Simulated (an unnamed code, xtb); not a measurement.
## C4H5FO3Si: 4 structures ranked

4 gas-phase structures of C4H5FO3Si, from a drawn sample of its isomers (lower ones may exist). Each was relaxed with GFN2-xTB; where two conformers were screened, the lower at r2SCAN-D4/def2-SVP//GFN2-xTB is listed:

A. `O[SiH](O)c1occc1F`, a singlet
B. `O=C1OCC=C1O[SiH2]F`, a singlet
C. `O=C1CC(=O)O[Si@H](F)C1`, a singlet
D. `F[SiH2]OC1=COC=CO1`, a singlet

Q: Estimate their order in r2SCAN-D4/def2-SVP//GFN2-xTB energy at these geometries, lowest first.

A: Calculated order at r2SCAN-D4/def2-SVP//GFN2-xTB: C (0.0), B (21.9), A (39.8), D (68.4) kcal/mol.

Energies above the lowest of each column, in kcal/mol; the last columns are at r2SCAN-D4/def2-SVP geometries and were run for some of them only (a dash: not run or not comparable):

| structure | GFN2-xTB | HF/STO-3G | r2SCAN-D4/def2-SVP//GFN2-xTB | r2SCAN-D4/def2-SVP | CCSD(T)/def2-SVP + ΔMP2/def2-TZVPP |
| --- | --- | --- | --- | --- | --- |
| C | 7.0 | 0.0 | 0.0 | 0.0 | 0.0 |
| B | 0.0 | 24.1 | 21.9 | 21.9 | 21.9 |
| A | 25.3 | 31.8 | 39.8 | 39.2 | 34.6 |
| D | 27.3 | 43.8 | 68.4 | – | – |

CCSD(T)/def2-SVP + ΔMP2/def2-TZVPP puts C lowest of those it was run on; GFN2-xTB picks B. Flexible structures stand in one conformer each, not always the lowest. Frequencies (GFN2-xTB) were run for A, B, C alone. The ΔMP2 step shifts differences by up to 7.1 kcal/mol, which makes them less sure. ΔMP2 is the change of the MP2 energy from the smaller to the larger basis.

Over these structures GFN2-xTB departs from r2SCAN-D4/def2-SVP//GFN2-xTB by 13.9 kcal/mol on average once a common shift is removed. The r2SCAN-D4/def2-SVP//GFN2-xTB energy: about 1.8 s on a shared host (unnamed code, xtb 6.7.1).

Hardware used for the timed run behind this: 4 threads of Arm Neoverse V2. The machine was shared with other jobs. The unnamed code was a development build.
